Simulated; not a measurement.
Values are calculated unless marked as measured or tabulated.
Species: Lr74+. Configuration: [Ar] 3d10 4s1.

Code: a radial shooting solver on a logarithmic mesh with Libxc functionals. Model: non-relativistic Kohn-Sham, PBE, spin-polarised, spherical densities, point nucleus; open shells are filled with parallel spins first (spin-orbit coupling, left out, can overturn this in heavy ions); relativity is left out, which matters for an element this heavy.

Energy parts (eV):
part                       energy
total                  -770819.91
kinetic                 770774.47
electron-nucleus      -1639822.31
Hartree                 106980.68
exchange-correlation     -8752.74

Orbitals (lengths in bohr, moments of r in powers of bohr; <r^-3> diverges for s and p1/2):
orbital  occ.  eigenvalue (eV)      <r^2>  <r^-3>
1s up       1        -132119.4  0.0002873       -
1s down     1        -132117.7  0.0002873       -
2s up       1        -27530.35   0.004349       -
2s down     1        -27529.23   0.004349       -
2p up       3        -26908.96   0.003181   40260
2p down     3        -26907.81   0.003181   40260
3s up       1        -10569.18    0.02452       -
3s down     1        -10566.70    0.02451       -
3p up       3        -10276.07    0.02214    9879
3p down     3        -10273.79    0.02213    9884
3d up       5        -9745.442    0.01643    1819
3d down     5        -9743.714    0.01642    1819
4s up       1        -5541.187    0.08562       -
4s down     0        -5530.337    0.08545       -
4p up       0        -5407.654    0.08252    3661
4p down     0        -5397.128    0.08234    3671
5s up       0        -3415.184     0.2215       -

The highest occupied level is 4s up at -5541.2 eV. Spin moment in Bohr magnetons: 1. The density falls to 0.001 e/bohr^3 at r = 0.64 bohr. For comparison, the ionisation energy in NIST's Atomic Spectra Database is 6390 eV (theoretical). In exact Kohn-Sham theory the highest level is minus the ionisation energy, but local and semilocal functionals leave it too shallow, through self-interaction and a potential that decays too fast; potentials with the right tail come closer. The electron density at the nucleus is 7.902e+05 e/bohr^3. The spin density at the nucleus is 3662 e/bohr^3 (1s 6, 2s 2, 3s -4, 4s 3657).

The run behind this took 0.11 s of wall time on one thread (processor not recorded).
